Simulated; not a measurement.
Spin states of [YCl2]+ ([Cl][Y+][Cl]). Each multiplicity (1, 3) was relaxed separately from this start (or a copy with other small noise):

```xyz
3

Y      0.8420    -0.0256     0.7929
Cl     0.7643     0.3209    -1.6439
Cl    -1.6063    -0.2953     0.8510
```

Charge 1. Energies are electronic, without zero-point terms. Only these multiplicities were tried. The multiplicity alone is fixed; the spatial state is the one that the search reached.

Question: What spin state does r2SCAN/def2-TZVP with def2 ECPs (unrestricted) prefer here?

Answer: Singlet < triplet. The singlet lies lowest; the triplet follows 81.0 kcal/mol above it.

```json
[
 {"state": "singlet", "ΔE (kcal/mol)": "0.0", "<S²>": "0.00", "point group": "C2v", "bonding": "same bonds, bent, 111°", "Hessian": "minimum"},
 {"state": "triplet", "ΔE (kcal/mol)": "81.0", "<S²>": "2.01", "point group": "C2v", "bonding": "same bonds, bent, 66°, with the ligands Cl···Cl only 2.70 Å apart", "Hessian": "minimum"}
]
```

- singlet: distances Y1–Cl2 2.346 Å, Y1–Cl3 2.346 Å; angles at Y1 111°.
- triplet: distances Y1–Cl2 2.493 Å, Y1–Cl3 2.493 Å; angles at Y1 66°.

Spin–orbit coupling is left out, which matters for heavy atoms.
